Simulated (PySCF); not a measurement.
C2H5S, charge -1, singlet, geometry from GFN2-xTB; M062X/6-31G*, COSMO(dimethylsulfoxide) (PySCF).

Here is a job for PySCF.
```python
from pyscf import gto, scf, dft, solvent

mol = gto.M(
    atom='''
C     1.47851571    0.68060766   -0.01630759
C    -0.04245140    0.78349808    0.00269481
S    -0.84017842   -0.83808993    0.00801552
H    -0.36088747    1.34165179    0.89662847
H    -0.38275106    1.34657790   -0.88002358
H     1.94944808    1.67086100   -0.01935725
H     1.82117664    0.13041291    0.85952564
H     1.79948264    0.13530081   -0.90334496
''',
    basis='6-31g*',
    charge=-1,
    verbose=4,
)

mf = dft.RKS(mol)
mf.xc = 'm062x'
mf = mf.PCM()
mf.with_solvent.method = 'COSMO'
mf.with_solvent.eps = 46.826
mf.kernel()
mf.analyze()
```

It wrote (shortened):

```
PySCF version 2.14.0

[INPUT] verbose = 4
[INPUT] num. atoms = 8
[INPUT] num. electrons = 34
[INPUT] charge = -1
[INPUT] spin (= nelec alpha-beta = 2S) = 0
[INPUT] symmetry False subgroup None
[INPUT] Mole.unit = angstrom
[INPUT] Symbol           X                Y                Z      unit          X                Y                Z       unit  Magmom
[INPUT]  1 C      1.478515710000   0.680607660000  -0.016307590000 AA    2.793989762767   1.286162075681  -0.030816878852 Bohr   0.0
[INPUT]  2 C     -0.042451400000   0.783498080000   0.002694810000 AA   -0.080221519604   1.480596790323   0.005092452858 Bohr   0.0
[INPUT]  3 S     -0.840178420000  -0.838089930000   0.008015520000 AA   -1.587707109570  -1.583760435456   0.015147137546 Bohr   0.0
[INPUT]  4 H     -0.360887470000   1.341651790000   0.896628470000 AA   -0.681978480087   2.535354437632   1.694382243788 Bohr   0.0
[INPUT]  5 H     -0.382751060000   1.346577900000  -0.880023580000 AA   -0.723294677287   2.544663436392  -1.663003549359 Bohr   0.0
[INPUT]  6 H      1.949448080000   1.670861000000  -0.019357250000 AA    3.683922965259   3.157469682217  -0.036579901025 Bohr   0.0
[INPUT]  7 H      1.821176640000   0.130412910000   0.859525640000 AA    3.441525074056   0.246444683008   1.624268056642 Bohr   0.0
[INPUT]  8 H      1.799482640000   0.135300810000  -0.903344960000 AA    3.400529355509   0.255681475332  -1.707074570406 Bohr   0.0

nuclear repulsion = 98.1913141823382
number of shells = 30
number of NR pGTOs = 125
number of NR cGTOs = 56
basis = 6-31g*
ecp = {}

******** <class 'pyscf.solvent._attach_solvent.PCMRKS'> ********
method = PCMRKS
initial guess = minao
damping factor = 0
level_shift factor = 0
DIIS = <class 'pyscf.scf.diis.CDIIS'>
diis_start_cycle = 1
diis_space = 8
diis_damp = 0
SCF conv_tol = 1e-09
SCF conv_tol_grad = None
SCF max_cycles = 50
direct_scf = True
direct_scf_tol = 1e-13
XC library pyscf.dft.libxc version 7.1.2
    S. Lehtola, C. Steigemann, M. J. T. Oliveira, and M. A. L. Marques,  SoftwareX 7, 1–5 (2018)
XC functionals = m062x
    Y. Zhao and D. G. Truhlar,  Theor. Chem. Acc. 120, 215 (2008)
    Y. Zhao and D. G. Truhlar,  Theor. Chem. Acc. 120, 215 (2008)
radial grids:
    Treutler-Ahlrichs [JCP 102, 346 (1995); DOI:10.1063/1.469408] (M4) radial grids

becke partition: Becke, JCP 88, 2547 (1988); DOI:10.1063/1.454033
pruning grids: <function nwchem_prune>
grids dens level: 3
symmetrized grids: False
atomic radii adjust function: <function treutler_atomic_radii_adjust>
small_rho_cutoff = 0
******** <class 'pyscf.solvent.pcm.PCM'> (In testing) ********

WARN: PCM is an experimental feature. It is still in testing.
Features and APIs may be changed in the future.

lebedev_order = 29 (302 grids per sphere)
eps = 46.826
frozen = False
Set gradient conv threshold to 3.16228e-05
Initial guess from minao.
tot grids = 96160
PCM E_diel = -0.000233125923919214
Solvent Energy = -0.000233125923919214
init E= -477.395891120599
  HOMO = -0.266102666571271  LUMO = 0.0303906093233  gap/eV = 8.06799
PCM E_diel = -0.123137288429243
Solvent Energy = -0.123137288429243
cycle= 1 E= -477.388233872609  delta_E= 0.00766  |g|= 0.387  |ddm|=  2.4
  HOMO = -0.132742334303529  LUMO = 0.167340007561275  gap/eV = 8.16566
PCM E_diel = -0.108256857802826
Solvent Energy = -0.108256857802826
cycle= 2 E= -477.418988682921  delta_E= -0.0308  |g|= 0.284  |ddm|= 1.17
  HOMO = -0.209326603814484  LUMO = 0.142377236742513  gap/eV = 9.57035
PCM E_diel = -0.113243296749671
Solvent Energy = -0.113243296749671
cycle= 3 E= -477.445551165795  delta_E= -0.0266  |g|= 0.0136  |ddm|= 0.476
  HOMO = -0.211025100177337  LUMO = 0.141572778851856  gap/eV = 9.59468
PCM E_diel = -0.11312794710181
Solvent Energy = -0.11312794710181
cycle= 4 E= -477.445614646761  delta_E= -6.35e-05  |g|= 0.00687  |ddm|= 0.03
  HOMO = -0.210873189239806  LUMO = 0.142175639944008  gap/eV = 9.60695
PCM E_diel = -0.113097012672694
Solvent Energy = -0.113097012672694
cycle= 5 E= -477.445626012292  delta_E= -1.14e-05  |g|= 0.00215  |ddm|= 0.00917
  HOMO = -0.210920230173547  LUMO = 0.142016971234884  gap/eV = 9.60391
PCM E_diel = -0.113073970356353
Solvent Energy = -0.113073970356353
cycle= 6 E= -477.445627427304  delta_E= -1.42e-06  |g|= 0.000527  |ddm|= 0.00346
  HOMO = -0.210906092336988  LUMO = 0.142048421605466  gap/eV = 9.60438
PCM E_diel = -0.113067346872386
Solvent Energy = -0.113067346872386
cycle= 7 E= -477.445627525197  delta_E= -9.79e-08  |g|= 8.05e-05  |ddm|= 0.00123
  HOMO = -0.210900279523192  LUMO = 0.142049797018678  gap/eV = 9.60426
PCM E_diel = -0.113064762738969
Solvent Energy = -0.113064762738969
cycle= 8 E= -477.445627527606  delta_E= -2.41e-09  |g|= 4.04e-05  |ddm|= 0.000206
  HOMO = -0.210905045683669  LUMO = 0.142049908702519  gap/eV = 9.60439
PCM E_diel = -0.113064366213827
Solvent Energy = -0.113064366213827
cycle= 9 E= -477.445627528147  delta_E= -5.41e-10  |g|= 3.69e-06  |ddm|= 7.49e-05
  HOMO = -0.210905079437576  LUMO = 0.142049601113674  gap/eV = 9.60439
PCM E_diel = -0.113064232680165
Solvent Energy = -0.113064232680165
Extra cycle  E= -477.445627528153  delta_E= -5.8e-12  |g|= 2.32e-06  |ddm|= 8.84e-06
converged SCF energy = -477.445627528153
**** SCF Summaries ****
Total Energy =                        -477.445627528152556
Nuclear Repulsion Energy =              98.191314182338189
One-electron Energy =                 -858.948212792554614
Two-electron Energy =                  283.424335314744042
Two-electron Coulomb Energy =          322.042332973061150
DFT Exchange-Correlation Energy =      -38.617997658317108
HOMO-LUMO gap [eV] =                     9.604386060045838
**** MO energy ****
MO #1   energy= -89.7862360418205  occ= 2
MO #2   energy= -10.5231249723141  occ= 2
MO #3   energy= -10.5054833913976  occ= 2
MO #4   energy= -8.14579841958034  occ= 2
MO #5   energy= -6.06536459648583  occ= 2
MO #6   energy= -6.06019482716306  occ= 2
MO #7   energy= -6.060144170272    occ= 2
MO #8   energy= -0.839833298771919 occ= 2
MO #9   energy= -0.71033927171828  occ= 2
MO #10  energy= -0.604833885371365 occ= 2
MO #11  energy= -0.491262322565846 occ= 2
MO #12  energy= -0.457126254748188 occ= 2
MO #13  energy= -0.406257546483281 occ= 2
MO #14  energy= -0.38945810013723  occ= 2
MO #15  energy= -0.325821296924418 occ= 2
MO #16  energy= -0.211660228397697 occ= 2
MO #17  energy= -0.210905079437576 occ= 2
MO #18  energy= 0.142049601113674  occ= 0
MO #19  energy= 0.190387706188939  occ= 0
MO #20  energy= 0.216465642648884  occ= 0
MO #21  energy= 0.219661561480641  occ= 0
MO #22  energy= 0.245074638461431  occ= 0
MO #23  energy= 0.248725070741265  occ= 0
MO #24  energy= 0.286988164417854  occ= 0
MO #25  energy= 0.411947195674761  occ= 0
 ** Mulliken pop on meta-lowdin orthogonal AOs  **
 ** Mulliken pop  **
 ** Mulliken atomic charges  **
charge of    0C =     -0.29698
charge of    1C =     -0.22005
charge of    2S =     -0.91368
charge of    3H =      0.08110
charge of    4H =      0.08107
charge of    5H =      0.08575
charge of    6H =      0.09138
charge of    7H =      0.09141

WARN: System has nonzero charge -1; the dipole moment is origin-dependent.
Location of origin: [0. 0. 0.]

Dipole moment(X, Y, Z, Debye):  4.26211,  4.87966, -0.03906
```
